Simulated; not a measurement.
Reactions of `C#COCCS`.

Calculated with an electronic-structure code (gas phase, PBE0-D4/def2-TZVP geometries, no zero-point term in ΔE). CCSD(T)/CBS adds triple-zeta CCSD(T) − MP2 to the extrapolated MP2 energy (def2 sets, frozen cores). This one scheme is used for every species, atoms too. DFT in def2-TZVPP. Open shells (•) are unrestricted, without spin–orbit coupling. Spin–orbit coupling would lower the free atoms: a little for C, O, S. Each species was taken in one conformer, which may not be the lowest.

```csv
reaction,CCSD(T)/CBS(def2) (eV)
`C#COCCS` → `O=C1CCSC1`,-2.70
`C#COCCS` + H₂ → `C#COCC` + H₂S,-0.74
`C#COCCS` + H₂S → `SCCS` + `C#CO`,-0.23
`C#COCCS` + `BN` → `BNCS` + `C#COC`,0.43
`C#COCCS` + `[SiH3][SiH2]S` → `[SiH3][SiH2]SCS` + `C#COC`,?
`C#COCCS` + H₂ → `CCS` + `C#CO`,-0.92
`C#COCCS` → 4 C• + 6 H• + O• + S•,?
`C#COCCS` + H–F → `C#COCF` + CH₃SH,?
`C#COCCS` + `[OH][AlH2]` → `C#CO[CH2][AlH][OH]` + CH₃SH,-0.38
```

(1) Fill in the missing values. (An estimate is asked.)

Largest T1 diagnostic: 0.014, for `C#CO[CH2][AlH][OH]`.

## Answers

(1) Computed: `C#COCCS` + `[SiH3][SiH2]S` → `[SiH3][SiH2]SCS` + `C#COC`: +0.23 eV; `C#COCCS` → 4 C• + 6 H• + O• + S•: +49.31 eV; `C#COCCS` + H–F → `C#COCF` + CH₃SH: +0.52 eV.

Wall-clock times of runs on species here (2 to 13 atoms): PBE0-D4/def2-TZVPP single point (18 runs), 0.05 to 4.9 s each; PBE0-D4/def2-TZVP vibrational analysis (14 runs), 0.15 s to 5.6 min each. They ran on 2 to 4 threads of various AMD EPYC, Arm Neoverse and Intel Xeon processors (where recorded). Some hosts were shared, so the times are rough. The program was a development build.
